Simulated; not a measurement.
The numbers below are computed, except where a source is named.
Correlation energies from several functionals, in hartree. Species: Pd [Kr] 4d10; Cu [Ar] 3d10 4s1; B3+ [He]; Sb [Kr] 4d10 5s2 5p3. Level of theory: non-relativistic Kohn-Sham, PBE, spin-polarised, spherical densities, point nucleus (a radial shooting solver on a logarithmic mesh with Libxc functionals). Every spin shell is full or empty, so the densities are truly spherical. Functionals are evaluated on that one density, not self-consistently.

[
 {"functional": "PW92", "Pd": "-4.3417", "Cu": "-2.5436", "B3+": "-0.16252", "Sb": "-4.8336"},
 {"functional": "Wigner", "Pd": "-2.4561", "Cu": "-1.5138", "B3+": "-0.10593", "Sb": "-2.6493"},
 {"functional": "P86", "Pd": "-2.7351", "Cu": "-1.5246", "B3+": "-0.052683", "Sb": "-3.0653"},
 {"functional": "PW91", "Pd": "-2.6075", "Cu": "-1.4562", "B3+": "-0.055216", "Sb": "-2.9194"},
 {"functional": "OP (B88)", "Pd": "-2.2471", "Cu": "-1.3182", "B3+": "-0.069175", "Sb": "-2.4749"},
 {"functional": "revTPSS", "Pd": "-2.4470", "Cu": "-1.3666", "B3+": "-0.049735", "Sb": "-2.7364"},
 {"functional": "SCAN", "Pd": "-2.4189", "Cu": "-1.3645", "B3+": "-0.042301", "Sb": "-2.6999"},
 {"functional": "r2SCAN", "Pd": "-2.4324", "Cu": "-1.3720", "B3+": "-0.042301", "Sb": "-2.7166"},
 {"functional": "B95", "Pd": "-2.9222", "Cu": "-1.5987", "B3+": "-0.060212", "Sb": "-3.2835"},
 {"functional": "Tao-Mo", "Pd": "-2.3294", "Cu": "-1.2775", "B3+": "-0.032182", "Sb": "-2.6092"}
]

Run times: 4 timed runs behind this took 0.11 to 0.32 s of wall time each, on one thread (processor not recorded).
